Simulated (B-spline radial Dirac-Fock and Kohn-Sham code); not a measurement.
## Binding energies of Ra³³⁺

System: the Ra³³⁺ ion in the configuration [Kr] 4d10 4f9; nuclear rms radius 5.7211 fm (A = 226).

Input file task.json (cfg lists n, l and occupation; rrms is the nuclear radius in fm):

```json
{"items": [{
  "Z": 88,
  "q": 33,
  "cfg": [[1, 0, 2], [2, 0, 2], [2, 1, 6], [3, 0, 2], [3, 1, 6], [3, 2, 10], [4, 0, 2], [4, 1, 6], [4, 2, 10], [4, 3, 9]],
  "A": 226,
  "rrms": 5.7211,
  "do": ["binding"]
}]}
```

Run with: `python xray_run.py task.json out`

Model: Dirac-Fock ΔSCF + Breit + QED. Program: a radial B-spline solver. No correlation. Energies are counted from the vacuum level.

All terms are in eV, carry their sign (relaxation lowers the binding energy) and add up to the binding energy; ⟨r⟩ is the mean radius of the orbital in the initial state.

```
subshell  −ε (Koopmans)  relaxation    Gaunt  retardation      QED  binding energy  ⟨r⟩ (bohr)
       K       105780.4      -80.39  -454.54        43.43  -218.81        105070.1       0.015
      L1        20513.7      -40.90   -54.49         4.18   -35.23         20387.3       0.060
      L2        19766.1      -46.23   -92.15         9.18    -2.08         19634.8       0.049
      L3        16685.2      -41.13   -59.97        13.87    -4.40         16593.6       0.059
      M1         5990.3      -16.74   -11.07         0.85    -8.36          5955.0       0.157
      M2         5653.5      -18.03   -18.55         1.57    -0.76          5617.7       0.148
      M3         4940.2      -15.64   -11.81         2.84    -1.20          4914.4       0.165
      M4         4404.8      -18.65    -8.57         0.84     0.55          4378.9       0.143
      M5         4258.0      -17.81    -6.14         0.92     0.18          4235.1       0.148
      N1         2271.9       -3.45    -3.04         0.27    -2.34          2263.4       0.335
      N2         2120.4       -3.59    -4.92         0.44    -0.20          2112.1       0.333
      N3         1923.4       -2.84    -3.04         0.79    -0.33          1918.0       0.363
      N4         1678.5       -3.10    -1.95         0.21     0.14          1673.8       0.357
      N5         1640.3       -2.85    -1.33         0.24     0.04          1636.4       0.366
    N6,7         1329.9       -3.38    -0.27         0.03     0.10          1326.4       0.350
```

For the deepest level, K (1s), the Breit terms make up -0.391 % of the binding energy, QED -0.208 % and orbital relaxation -0.077 %.

Spin-orbit splittings: 2p 3041.2 eV, 3p 703.3 eV, 3d 143.8 eV, 4p 194.1 eV, 4d 37.44 eV.

Going to the tabulated ground configuration of the next ion removes an electron from N6,7 (4f), computed at 1326.4 eV. NIST lists 1320 ± 70 eV as the ionisation energy of this species (theoretical), -6.40 eV from the computed value, within the stated uncertainty.
